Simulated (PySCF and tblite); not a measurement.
trans-azobenzene, C₁₂H₁₀N₂, numbered as in [cH:1]1[cH:2][cH:3][c:4](/[N:5]=[N:6]/[c:7]2[cH:8][cH:9][cH:10][cH:11][cH:12]2)[cH:13][cH:14]1. Conformers came from 90 starts (ETKDG, MMFF94s, GFN2-xTB); geometries are GFN2-xTB. Weights use PBE0-D3(BJ)/def2-SVP energies plus GFN2-xTB zero-point and thermal terms (modes under about 100 cm⁻¹ blended into free rotors). Symmetry numbers and mirror images are counted. Conformers within 3 kcal/mol (GFN2-xTB free energy) were kept, 8 at most. GIAO shieldings: WP04/6-31G*. Shifts are against NH3 (¹⁵N) at the same level. Programs: PySCF with density fitting and tblite.

Torsions listed: C3–C4–N5–N6, N5–N6–C7–C8. Of a mirror pair one member is shown.

Two conformers hold nearly all the population. I: -21°, 18°; δ(N5/N6) = 519.95 ppm. II: 25°, -159°; δ(N5/N6) = 525.00 ppm. The average over the ensemble at 298.15 K is 520.91 ppm.

Question: What populations and free-energy difference follow from a two-state model?

Answer: p(I) = (520.91 − 525.00)/(519.95 − 525.00) = 0.81, so K = p(II)/p(I) = 0.23 and G(II) − G(I) = −RT ln K = 0.86 kcal/mol. One of the two counts twice, as a mirror pair, which this difference holds. The weights computed directly are 81.0 % and 19.0 %.

Unscaled ¹⁵N shifts at such levels can be off by tens of ppm; differences between conformers or isomers are more reliable.


¹⁵N shifts are against a computed isolated NH3 molecule, about 20 ppm from the liquid.

The run behind this (24 atoms in its input) took 3 min on one thread of Arm Neoverse V2. The host was shared with other jobs, which can slow a run.
